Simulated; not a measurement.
Exchange energies: the exact (Fock) value of the Kohn-Sham orbitals and density-functional approximations, in hartree. Species: Hg [Hg]; Eu+ [Xe] 4f7 6s1; Mn [Ar] 3d5 4s2; Th4+ [Rn]. All-electron calculation, non-relativistic Kohn-Sham, exchange-only B88, spin-polarised, spherical densities, point nucleus. Program: a radial shooting solver on a logarithmic mesh with Libxc functionals. Every spin shell is full or empty, so the densities are truly spherical. Functionals are evaluated on that one density, not self-consistently.

| functional | Hg | Eu+ | Mn | Th4+ |
|---|---|---|---|---|
| exact | -345.000 | -230.167 | -50.8485 | -414.705 |
| LDA | -331.99 | -220.50 | -47.591 | -399.52 |
| B88 | -345.32 | -230.61 | -50.979 | -414.77 |
| PBE | -343.92 | -229.62 | -50.727 | -413.12 |
| PW91 | -345.26 | -230.56 | -50.948 | -414.69 |
| PW86 | -343.76 | -229.84 | -51.108 | -412.75 |
| AM05 | -332.66 | -221.10 | -47.926 | -400.26 |
| SOGGA | -338.88 | -225.78 | -49.439 | -407.37 |
| B86b | -345.11 | -230.50 | -51.005 | -414.48 |
| EV93 | -343.32 | -229.53 | -51.208 | -412.26 |
| r2SCAN | -344.46 | -230.08 | -50.916 | -413.69 |
| MS2 | -342.79 | -229.01 | -50.844 | -411.76 |
| TASK | -338.77 | -225.61 | -49.465 | -407.35 |

Time and hardware: 4 timed runs behind this took 0.36 to 0.66 s of wall time each, on one thread (processor not recorded).
